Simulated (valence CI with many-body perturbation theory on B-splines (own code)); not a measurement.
**Lv102+: what the settings do**

Computed by configuration interaction combined with many-body perturbation theory (CI+MBPT): four valence electrons over a frozen Dirac-Fock core [Ne], a basis of 6 s, 6 p, 5 d, 3 f, 1 g functions for each j, with the one-electron correlation potential Σ1 (screened to all orders), the two-electron term Σ2, the three-electron term Σ3, Breit, model QED; selected single and double excitations, second order for the rest, scaled by the run's own slope (own B-spline code, finite nucleus).

The last digits are not significant, and no measured levels were compared; by estimate large intervals hold to a few tenths of a per cent, small ones and those within an open d or f shell to about a per cent. The start configuration was taken from a lighter ion of the sequence.

The reference run has the lowest level (3s^2 3p1/2^2) J=0 and an ionisation energy of 21401.8 eV. Its largest variational space holds 10000 state functions.

Levels are named by their leading jj configuration (3d3/2^4 stands for four electrons in 3d with j = 3/2), which in mixed levels can hold well under half, so a name can repeat and another be missing.

Reference levels: (3s^2 3p1/2 3p3/2) J=1 3670.5, (3s^2 3p1/2 3p3/2) J=2 3683.1, (3s 3p1/2^2 3p3/2) J=2 4002.9, (3s 3p1/2^2 3p3/2) J=1 4043.0, (3s^2 3p1/2 3d3/2) J=2 4059.6, (3s^2 3p1/2 3d3/2) J=1 4157.0, (3s 3p1/2^2 3d3/2) J=1 4402.7, (3s 3p1/2^2 3d3/2) J=2 4417.6, (3s^2 3p1/2 3d5/2) J=2 4736.4, (3s^2 3p1/2 3d5/2) J=3 4741.9, (3s 3p1/2^2 3d5/2) J=3 5070.1, (3s 3p1/2^2 3d5/2) J=2 5099.0 eV.

Task: Rank these changes by the mean size of the shift of these levels, smallest first.
A. scale of Σ2 1 → 0.5
B. correlating orbitals by l 3 3 3 2 1 → 2 2 1 1 0; natural orbitals for correlation on → off
C. scale of Σ1 1 → 0.9
D. screening of Σ1 on → off

Result: D (62 cm⁻¹), C (410 cm⁻¹), A (1200 cm⁻¹), B (6000 cm⁻¹).

Run times: 4 timed runs behind this needed 10 to 15 s of wall time each, on one thread of Arm Neoverse V1. The hosts were shared with other jobs.
